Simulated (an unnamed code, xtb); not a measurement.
**Two structures of CH2ClFGaTe+**

We compare I, a singlet given by its coordinates, with II, a singlet given by its coordinates. Both are isolated ions in the gas phase, relaxed with PBE0-D3(BJ)/def2-SVP.

I (Å):

```xyz
7

C     1.0779    0.8243   -0.6163
Cl    1.3918   -0.1211    2.4090
F    -1.6059    0.1484   -1.2237
Ga   -3.0668    0.0987   -2.4658
Te   -0.1459   -0.0155    0.6387
H     0.7208    1.0558   -1.6245
H     2.1055    1.0603   -0.3170
```

Close contacts (Å): C1–Te5 1.94, Cl2–Te5 2.35, F3–Ga4 1.92, F3–Te5 2.37, C1–H6 1.09, C1–H7 1.10.

II (Å):

```xyz
7

C     1.3012    2.0696    0.8670
Cl   -0.4354   -2.1946    1.0126
F     1.4349    0.7060    1.2480
Ga   -0.4023   -0.1737    0.5625
Te   -0.6656    2.1837   -0.1081
H     1.3362    2.6739    1.7813
H     2.1143    2.2992    0.1679
```

Close contacts (Å): C1–F3 1.42, C1–Te5 2.20, Cl2–Ga4 2.07, F3–Ga4 2.15, Ga4–Te5 2.47, C1–H6 1.10, C1–H7 1.10.

Which of the two would you expect CCSD(T)/def2-SVP + ΔMP2/def2-TZVPP electronic energies to favour?

Structure II; the calculation gives E(II) − E(I) = −0.640 eV.

How the difference moves with the method:

```tsv
level	geometry	E(II) − E(I) (eV)	departure from the last row (eV)	job, with rough time for the two
PBE0-D3(BJ)/def2-SVP	PBE0-D3(BJ)/def2-SVP	−0.956	−0.317	optimisation, 87 s
HF/def2-SVP	PBE0-D3(BJ)/def2-SVP	−1.223	−0.583	part of the CCSD(T) run
MP2/def2-SVP	PBE0-D3(BJ)/def2-SVP	−1.131	−0.491	part of the CCSD(T) run
CCSD(T)/def2-SVP	PBE0-D3(BJ)/def2-SVP	−0.843	−0.204	single point
CCSD(T)/def2-SVP + ΔMP2/def2-TZVPP	PBE0-D3(BJ)/def2-SVP	−0.640		single point, 73 s
```

None of the levels shown reverses the order. The largest departure from CCSD(T)/def2-SVP + ΔMP2/def2-TZVPP is that of HF/def2-SVP, 0.583 eV. Levels run at GFN2-xTB geometries aren't shown. The last row adds to CCSD(T) the change of the MP2 difference between the two basis sets, here +0.204 eV, a large step that makes the value less sure.

With harmonic frequencies from PBE0-D3(BJ)/def2-SVP (ideal gas, rigid rotor, one conformer each, 298.15 K, 1 atm): on the last row, ΔE + ΔZPE = −0.525 eV. A mode under 50 cm⁻¹ makes harmonic enthalpies and free energies unreliable, so none is given.

The T1 diagnostic of structure I is large, so the coupled-cluster value is less sure. The correlated steps freeze 20 core orbitals; the filled d shell of Ga and Te is correlated, in a basis made for valence electrons. Atoms past krypton carry core potentials in the def2 sets and no spin–orbit term is included. Programs: unnamed code; the last row on 2 threads of Arm Neoverse V1 on a shared host.
